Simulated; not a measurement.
Fractional charge and spin in the 7s shell of fermium: the spin-up occupation runs from 0 to 1 and the spin-down occupation from 0 to 1; the fullest corner is Fm, [Rn] 5f(up 6, down 6) 7s(up 1, down 1). Method: scalar-relativistic Kohn-Sham, r2SCAN, spin-polarised, spherical densities, finite nucleus; meta-GGA in the generalised Kohn-Sham scheme; Fermi nuclear charge, rms radius of each element as measured or else 0.836 A^(1/3) + 0.57 fm; computed with a radial shooting solver on a logarithmic mesh with Libxc functionals. Energy (eV) minus the two flat planes that join the four corners (they meet along the diagonal where the two added fractions sum to one electron); zero is where a piecewise linear energy would lie.

| down \ up | 0 | 0.25 | 0.5 | 0.75 | 1 |
|---|---|---|---|---|---|
| 0 | 0.000 | -0.446 | -0.603 | -0.459 | 0.000 |
| 0.25 | -0.446 | -0.485 | -0.239 | 0.301 | -0.399 |
| 0.5 | -0.603 | -0.239 | 0.403 | -0.214 | -0.535 |
| 0.75 | -0.459 | 0.301 | -0.214 | -0.453 | -0.405 |
| 1 | 0.000 | -0.399 | -0.535 | -0.405 | 0.000 |

Corners above the fullest one (they belong to Fm+ and the next ion): (up 1, down 0) 6.297 eV, (up 0, down 1) 6.297 eV, (up 0, down 0) 18.773 eV. With half an added electron in each spin the energy lies 0.403 eV from the planes, and with half an added electron in spin up alone -0.603 eV. The planes are only a guide here: the flat-plane condition holds for ground states with one frontier orbital, while other shells are open and held unpolarised.

Cost: 15 timed runs behind this needed 0.3 to 2.9 s of wall time each (median 0.32 s), on one thread (processor not recorded).
